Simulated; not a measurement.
Computed with an electronic-structure code on PBE0-D4/def2-TZVP structures; ΔE is electronic, products minus reactants. CCSD(T)/CBS is the MP2 limit (def2-TZVPP, def2-QZVPP) plus CCSD(T) − MP2 in def2-TZVPP, frozen cores. Functionals use def2-TZVPP. B3LYP here is the variant with VWN-RPA as its local correlation; programs differ in this. def2 core potentials past Kr. For Sb, Te outer-core shells are correlated without core-valence functions, which leaves a few kJ/mol of doubt a bond. One conformer a species, not always the lowest.

Consider the cleavage of the B–Sb bond: `[BH2][SbH][TeH]` + `CSC=N` → `BN=CSC` + `[SbH2][TeH]`.

`[BH2][SbH][TeH]`:

Cartesian coordinates in Å:
```
B 0.660 1.323 0.545
Sb 0.656 -0.853 0.173
Te -1.956 -0.992 -0.678
H -0.245 1.820 1.141
H 1.619 1.967 0.248
H 1.386 -0.742 -1.365
H -2.120 -2.523 -0.064
```

`CSC=N`:

```xyz
9

C     0.013   -1.452    0.101
S     0.843   -0.171    1.040
C     0.249    1.246    0.231
N    -0.553    1.209   -0.747
H     0.324   -2.404    0.531
H     0.303   -1.397   -0.947
H    -1.067   -1.336    0.180
H     0.661    2.156    0.681
H    -0.772    2.149   -1.070
```

`BN=CSC`:

Cartesian coordinates in Å:
```
B -1.135 0.384 1.605
N -1.135 0.074 0.284
C -1.093 -0.209 -0.923
S 0.351 -0.444 -1.883
C 1.621 -0.164 -0.652
H -1.129 1.537 1.934
H -1.145 -0.503 2.412
H -1.999 -0.342 -1.521
H 1.552 0.847 -0.252
H 2.577 -0.292 -1.160
H 1.537 -0.888 0.158
```

`[SbH2][TeH]`:

```xyz
5

Sb    0.480    1.220    0.282
Te   -1.409   -0.645    1.056
H     0.146    1.081   -1.388
H     1.755    0.090    0.153
H    -0.972   -1.747   -0.103
```

CCSD(T)/CBS gives -1.02 eV.

Task: Another level gave -1.17 eV. Which?
A. MP2/def2-TZVPP
B. r2SCAN/def2-TZVPP
C. B3LYP/def2-TZVPP
D. B2PLYP/def2-TZVPP

Result: D. B2PLYP -1.17, r2SCAN -1.22, B3LYP -1.26, MP2/def2-TZVPP -1.03 eV.

Largest T1 diagnostic among the species: 0.015.

From PBE to PBE0 (25 % exact exchange), in def2-TZVPP and without D4, ΔE moves by +0.08 eV.

CCSD(T)/CBS has its own doubt, a few kJ/mol and more with outer-core shells, so smaller differences from it don't rank the levels.

Wall-clock times of runs on species here (5 to 11 atoms): PBE0-D4/def2-TZVPP single point (4 runs), 1.6 to 3.2 s each on 2 to 4 threads; MP2/def2-QZVPP single point (4 runs), 6 to 23 s each on 2 to 4 threads; PBE0-D4/def2-TZVP relaxation (4 runs), 11 to 38 s each on 2 to 4 threads; CCSD(T)/def2-TZVPP single point (4 runs), 30 s to 2.6 min each on 2 to 4 threads; PBE0-D4/def2-TZVP vibrational analysis (3 runs), 47 s to 2 min each on 2 threads. They ran on Arm Neoverse V1 or Arm Neoverse V2. The hosts were shared, and the program was a development build.
